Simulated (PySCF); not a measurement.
HO, charge +1, triplet (typed; the unrestricted solution is spin-contaminated), geometry from GFN2-xTB (a state made from the parent by changing its charge; the spin is typed, not shown lowest), with bond 2-1 at 2.0 times its length; PySCF with TPSS/pcseg-1.

Here is a job for PySCF.
```python
from pyscf import gto, scf, dft

mol = gto.Mole()
mol.atom = '''
    O    -0.000000   -0.000000   -0.116636
    H     0.000000    0.000000    1.982818
'''
mol.basis = 'pcseg-1'
mol.charge = 1
mol.spin = 2
mol.verbose = 4
mol.build()

mf = dft.UKS(mol)
mf.xc = 'tpss'
mf.kernel()
mf.analyze()
```

**Question.** Write the output that PySCF gives for this input, abridged.

**Answer.** 
```
PySCF version 2.14.0

[INPUT] verbose = 4
[INPUT] num. atoms = 2
[INPUT] num. electrons = 8
[INPUT] charge = 1
[INPUT] spin (= nelec alpha-beta = 2S) = 2
[INPUT] symmetry False subgroup None
[INPUT] Mole.unit = angstrom
[INPUT] Symbol           X                Y                Z      unit          X                Y                Z       unit  Magmom
[INPUT]  1 O      0.000000000000   0.000000000000  -0.116636000000 AA    0.000000000000   0.000000000000  -0.220410096265 Bohr   0.0
[INPUT]  2 H      0.000000000000   0.000000000000   1.982818000000 AA    0.000000000000   0.000000000000   3.746982974858 Bohr   0.0

nuclear repulsion = 2.01643745819627
number of shells = 5
number of NR pGTOs = 32
number of NR cGTOs = 19
basis = pcseg-1
ecp = {}

******** <class 'pyscf.dft.uks.UKS'> ********
method = UKS
initial guess = minao
damping factor = 0
level_shift factor = 0
DIIS = <class 'pyscf.scf.diis.CDIIS'>
diis_start_cycle = 1
diis_space = 8
diis_damp = 0
SCF conv_tol = 1e-09
SCF conv_tol_grad = None
SCF max_cycles = 50
direct_scf = True
direct_scf_tol = 1e-13
number electrons alpha = 5  beta = 3
XC library pyscf.dft.libxc version 7.1.2
    S. Lehtola, C. Steigemann, M. J. T. Oliveira, and M. A. L. Marques,  SoftwareX 7, 1–5 (2018)
XC functionals = tpss
    J. Tao, J. P. Perdew, V. N. Staroverov, and G. E. Scuseria,  Phys. Rev. Lett. 91, 146401 (2003)
    J. P. Perdew, J. Tao, V. N. Staroverov, and G. E. Scuseria,  J. Chem. Phys. 120, 6898 (2004)
    J. Tao, J. P. Perdew, V. N. Staroverov, and G. E. Scuseria,  Phys. Rev. Lett. 91, 146401 (2003)
    J. P. Perdew, J. Tao, V. N. Staroverov, and G. E. Scuseria,  J. Chem. Phys. 120, 6898 (2004)
radial grids:
    Treutler-Ahlrichs [JCP 102, 346 (1995); DOI:10.1063/1.469408] (M4) radial grids

becke partition: Becke, JCP 88, 2547 (1988); DOI:10.1063/1.454033
pruning grids: <function nwchem_prune>
grids dens level: 3
symmetrized grids: False
atomic radii adjust function: <function treutler_atomic_radii_adjust>
small_rho_cutoff = 0
Set gradient conv threshold to 3.16228e-05
tot grids = 23896
init E= -75.4245308001474

cycle= 1 E= -75.1105206065528  delta_E= 0.314  |g|= 0.176  |ddm|= 0.916
cycle= 2 E= -75.1198018029132  delta_E= -0.00928  |g|= 0.152  |ddm|= 0.441
cycle= 3 E= -75.1022161343436  delta_E= 0.0176  |g|= 0.229  |ddm|= 0.422
cycle= 4 E= -75.1430903468197  delta_E= -0.0409  |g|= 0.0448  |ddm|= 0.299
cycle= 5 E= -75.1449473116107  delta_E= -0.00186  |g|= 0.0585  |ddm|= 0.126
cycle= 6 E= -75.1467206207195  delta_E= -0.00177  |g|= 0.0378  |ddm|= 0.0627
cycle= 7 E= -75.1474829100665  delta_E= -0.000762  |g|= 0.00716  |ddm|= 0.0637
cycle= 8 E= -75.1477201553184  delta_E= -0.000237  |g|= 0.00187  |ddm|= 0.0451
cycle= 9 E= -75.1477292860749  delta_E= -9.13e-06  |g|= 0.000336  |ddm|= 0.00557
cycle= 10 E= -75.1477296815912  delta_E= -3.96e-07  |g|= 3.83e-05  |ddm|= 0.0013
cycle= 11 E= -75.1477296871272  delta_E= -5.54e-09  |g|= 2.2e-05  |ddm|= 0.000232
cycle= 12 E= -75.1477296877474  delta_E= -6.2e-10  |g|= 2.59e-06  |ddm|= 5.4e-05
Extra cycle  E= -75.1477296876724  delta_E= 7.5e-11  |g|= 1.05e-05  |ddm|= 1.73e-05
converged SCF energy = -75.1477296876724  <S^2> = 2.2546291  2S+1 = 3.165204
**** SCF Summaries ****
Total Energy =                         -75.147729687672395
Nuclear Repulsion Energy =               2.016437458196274
One-electron Energy =                 -104.152303862982578
Two-electron Energy =                   26.988136717113903
Two-electron Coulomb Energy =           35.393898127894552
DFT Exchange-Correlation Energy =       -8.405761410780650
**** MO energy ****
                             alpha | beta                alpha | beta
MO #1   energy= -19.4689926508829  | -19.3981468738424  occ= 1 | 1
MO #2   energy= -1.35615820984963  | -1.17825056147867  occ= 1 | 1
MO #3   energy= -0.789630951820719 | -0.683439194083784 occ= 1 | 1
MO #4   energy= -0.789630951820713 | -0.584694136474606 occ= 1 | 0
MO #5   energy= -0.753795168044963 | -0.578494316140849 occ= 1 | 0
MO #6   energy= -0.510651365394184 | -0.578494316140848 occ= 0 | 0
MO #7   energy= 0.118374576509169  | 0.0592207688983122 occ= 0 | 0
MO #8   energy= 0.348392120307008  | 0.448322530403328  occ= 0 | 0
MO #9   energy= 0.348392120307012  | 0.4695726970367    occ= 0 | 0
MO #10  energy= 0.391625961445779  | 0.469572697036701  occ= 0 | 0
MO #11  energy= 0.607520396161279  | 0.712507799197537  occ= 0 | 0
MO #12  energy= 1.44506464562145   | 1.34989706016696   occ= 0 | 0
MO #13  energy= 1.44506464562146   | 1.34989706016697   occ= 0 | 0

To work with the spin densities directly, `use mulliken_meta_spin()` only printing them here.

 ** Mulliken spin pop alpha/beta on meta-lowdin orthogonal AOs **
 ** Mulliken Spin Density (per AO)  **
spin_pop of  0 O 1s       -0.00001
spin_pop of  0 O 2s       -0.00221
spin_pop of  0 O 3s        0.00173
spin_pop of  0 O 2px       0.99491
spin_pop of  0 O 2py       0.99491
spin_pop of  0 O 2pz       0.38275
spin_pop of  0 O 3px       0.00506
spin_pop of  0 O 3py       0.00506
spin_pop of  0 O 3pz       0.00195
spin_pop of  0 O 3dxy      0.00000
spin_pop of  0 O 3dyz      0.00004
spin_pop of  0 O 3dz^2    -0.00010
spin_pop of  0 O 3dxz      0.00004
spin_pop of  0 O 3dx2-y2    0.00000
spin_pop of  1 H 1s       -0.38381
spin_pop of  1 H 2s       -0.00011
spin_pop of  1 H 2px       0.00000
spin_pop of  1 H 2py       0.00000
spin_pop of  1 H 2pz      -0.00018
 ** Mulliken Spin Density (per atom)  **
spin density of  0 O =      2.38410
spin density of  1 H =     -0.38410
 ** Mulliken pop alpha/beta on meta-lowdin orthogonal AOs **
 ** Mulliken pop       alpha | beta **
pop of  0 O 1s        0.99998 | 0.99999
pop of  0 O 2s        0.99607 | 0.99828
pop of  0 O 3s        0.00181 | 0.00008
pop of  0 O 2px       0.99491 | 0.00000
pop of  0 O 2py       0.99491 | 0.00000
pop of  0 O 2pz       0.96737 | 0.58462
pop of  0 O 3px       0.00506 | 0.00000
pop of  0 O 3py       0.00506 | 0.00000
pop of  0 O 3pz       0.00201 | 0.00006
pop of  0 O 3dxy      0.00000 | 0.00000
pop of  0 O 3dyz      0.00004 | 0.00000
pop of  0 O 3dz^2     0.00016 | 0.00027
pop of  0 O 3dxz      0.00004 | 0.00000
pop of  0 O 3dx2-y2    0.00000 | 0.00000
pop of  1 H 1s        0.03245 | 0.41626
pop of  1 H 2s        0.00015 | 0.00025
pop of  1 H 2px       0.00000 | 0.00000
pop of  1 H 2py       0.00000 | 0.00000
pop of  1 H 2pz       0.00000 | 0.00018
In total             5.00000 | 3.00000
 ** Mulliken atomic charges   ( Nelec_alpha | Nelec_beta ) **
charge of  0O =      0.44930  (     4.96740      2.58330 )
charge of  1H =      0.55070  (     0.03260      0.41670 )

WARN: System has nonzero charge 1; the dipole moment is origin-dependent.
Location of origin: [0. 0. 0.]

Dipole moment(X, Y, Z, Debye): -0.00000, -0.00000,  4.98070
```
